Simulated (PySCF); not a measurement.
# Distorted geometries of Er(CN)3

Er(CN)3 (singlet in the valence; each metal's 4f electrons, 11 of them, lie in its core potential, out of spins and levels). PySCF 2.14.0, RKS BP86, Er lcecp-1-SVP with ECP57, C def2-SVP, N def2-SVP; non-relativistic Hamiltonian with scalar-relativistic core potentials where named; density fitting; no spin-orbit coupling. Relaxed geometry:

```xyz
7

Er    0.0000    0.0000    0.0000
C     2.3232    0.0000    0.0000
N     3.5043    0.0000    0.0000
C    -1.1616    2.0119    0.0000
N    -1.7522    3.0348    0.0000
C    -1.1616   -2.0119    0.0000
N    -1.7522   -3.0348    0.0000
```

Task: Order these distorted geometries by energy above the relaxed one, lowest first.
A.
```xyz
7

Er   -0.0433   -0.0003    0.0164
C     2.3343    0.0034    0.0165
N     3.5168    0.0108    0.0069
C    -1.1604    2.0529   -0.0386
N    -1.7773    3.0487    0.0167
C    -1.1466   -2.0520   -0.0074
N    -1.7234   -3.0634   -0.0105
```
B.
```xyz
7

Er   -0.0299   -0.0011   -0.1177
C     2.3113    0.0090    0.1483
N     3.4726   -0.0864   -0.0987
C    -1.2696    2.0495    0.0381
N    -1.6966    3.0664    0.0043
C    -1.1661   -2.0195    0.0610
N    -1.6217   -3.0179   -0.0354
```
C.
```xyz
7

Er   -0.0094   -0.0258   -0.0102
C     2.3101    0.0132    0.0052
N     3.5077    0.0045   -0.0080
C    -1.1350    2.0116    0.0074
N    -1.7798    2.9991   -0.0021
C    -1.1528   -1.9748    0.0149
N    -1.7408   -3.0278   -0.0074
```

Result: A (0.04 eV), C (0.07 eV), B (0.87 eV).

Task: Which forces (eV/Å) act in the one that lies 0.04 eV up?

Result: 
```
Er   0.60  0.08  0.00
C   -0.41  0.00 -0.01
N   -0.17  0.00  0.00
C    0.48 -1.00 -0.02
N   -0.47  0.82  0.03
C    0.91  1.78  0.00
N   -0.93 -1.68 -0.01
```
Forces carry noise of the integration grid, about 0.01 to 0.03 eV/Å.

A frequency check found unstable modes (1, the lowest at -19 cm⁻¹), so the relaxed geometry is a saddle point, or these are noise. An lcecp potential fixes the number of 4f electrons, so in runs with it no electron can move into or out of that shell.

Timing: 4 timed runs behind this (inputs of 7 atoms) took 4.4 to 19 s of wall time each, on 2 threads of Intel Xeon 6975P-C (Granite Rapids). The hosts were shared with other jobs, which can slow a run.
